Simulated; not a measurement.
Species: Bi. Configuration: [Hg] 6p3 (the NIST ground configuration). Method: Dirac Kohn-Sham, PBE, spin-unpolarised, spherical densities, point nucleus; open shells are shared between the two j in proportion to 2j + 1; computed with a radial shooting solver on a logarithmic mesh with Libxc functionals.

Normalised radial functions P(r) = r R(r) (large component), r in bohr:

```
   r/bohr * 6s1/2, o 6p3/2 (the largest magnitude, 0.785, reaches the edge; | marks zero, & curves that meet)
 0.002458                             o *
 0.002862                             o *
 0.003359                             o  *
  0.00391                             o  *
 0.004588                             o  *
 0.005342                             o  *
 0.006219                             o  *
 0.007298                             |o *
 0.008496                             |o *
  0.00997                             |o *
  0.01161                             |o*
  0.01362                             |o*
  0.01586                             |*o
  0.01846                             * o
  0.02166                            *| o
  0.02522                           * |  o
  0.02959                          *  |  o
  0.03445                         *   |  o
  0.04043                         *   |  o
  0.04707                         *   |  o
  0.05479                         *   | o
   0.0643                           * |o
  0.07485                            o*
  0.08784                           o |  *
   0.1023                          o  |    *
     0.12                         o   |     *
   0.1397                         o   |     *
   0.1626                          o  |   *
   0.1909                            o*
   0.2222                         *   | o
   0.2607                     *       |   o
   0.3035                    *        |     o
   0.3562                      *      |     o
   0.4147                            *|  o
   0.4828                             o    *
   0.5665                        o    |          *
   0.6595                     o       |             *
    0.774                   o         |           *
    0.901                     o       |    *
    1.057                         &   |
    1.231               *             | o
    1.433       *                     |       o
    1.682   *                         |             o
    1.958  *                          |                 o
    2.297     *                       |                    o
    2.675         *                   |                    o
    3.139              *              |                   o
    3.654                   *         |                o
    4.254                       *     |             o
    4.992                          *  |         o
    5.811                            *|      o
    6.819                            *|   o
    7.939                             * o
    9.316                             *o
    10.85                             *o
```

6s1/2: eigenvalue -14.396 eV, 5 radial nodes at r = 0.0183, 0.0741, 0.191, 0.428, 0.986 bohr, <r> = 2.18 bohr, 90 % of the charge inside 3.19 bohr. 6p3/2: eigenvalue -4.067 eV, 4 radial nodes at r = 0.0707, 0.201, 0.475, 1.18 bohr, <r> = 3.20 bohr, 90 % of the charge inside 4.89 bohr.

The run behind this took 0.21 s of wall time on one thread (processor not recorded).
